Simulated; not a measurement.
(Me)2Ti(OSiH2)2O (C₂H₁₀O₃Si₂Ti) was relaxed with PBE-D4 (def2-SVP) in these states: charge +1 doublet, neutral singlet. The geometries follow in no particular order.

A:

```xyz
18

Ti   -0.5432   -0.4638    0.1264
C    -2.5113    0.0703    0.4984
C    -0.3806   -2.5298    0.1739
O     0.5594    0.2919    1.3370
Si    1.8428    1.3729    1.1632
O     2.0211    1.7158   -0.4698
Si    1.2408    1.2489   -1.8799
O     0.0011    0.1817   -1.4670
H    -3.1577   -0.3545   -0.3009
H    -2.8139   -0.3619    1.4779
H    -2.6529    1.1709    0.5311
H    -0.6617   -2.8908    1.1878
H     0.6460   -2.8800   -0.0626
H    -1.0880   -2.9557   -0.5720
H     1.5252    2.6397    1.8966
H     3.1001    0.7348    1.6683
H     2.2200    0.5498   -2.7718
H     0.6526    2.4597   -2.5367
```

B:

```tsv
atom	x (Å)	y (Å)	z (Å)
Ti1	0.260	-0.438	0.775
C2	-1.408	-1.413	1.756
C3	2.385	-0.231	1.153
O4	-0.283	1.205	0.579
Si5	-0.805	2.190	-0.756
O6	-0.695	1.172	-2.073
Si7	-0.257	-0.404	-2.406
O8	0.191	-1.049	-0.854
H9	-1.063	-2.468	1.729
H10	-1.366	-0.914	2.747
H11	-2.338	-1.224	1.192
H12	2.360	0.283	2.136
H13	2.854	0.356	0.344
H14	2.681	-1.301	1.172
H15	-2.219	2.569	-0.485
H16	0.163	3.317	-0.865
H17	0.961	-0.454	-3.262
H18	-1.423	-1.197	-2.883
```

**Question.** Judge from the bond lengths which geometry belongs to which state (an estimate).

**Answer.** A is the neutral singlet (Ti1–C3 2.073 Å, Ti1–C2 2.073 Å, Ti1–O4 1.803 Å); B is the charge +1 doublet (Ti1–C3 2.168 Å, Ti1–C2 2.168 Å, Ti1–O4 1.741 Å).

Of two timed runs behind this (PBE-D4/def2-SVP relaxation; inputs of 18 atoms), the shorter needed 23 s of wall time and the longer 30 s, on one NVIDIA H100 GPU, with 2 threads of AMD EPYC 7R13. Launch command: `dft run in.yaml --threads 2 --pin off --events-out ev --progress --plain --max-ram 32768MiB --backend cuda --devices 0, --max-vram 18GiB`. The hosts and some GPUs were shared, and the program was a development build.
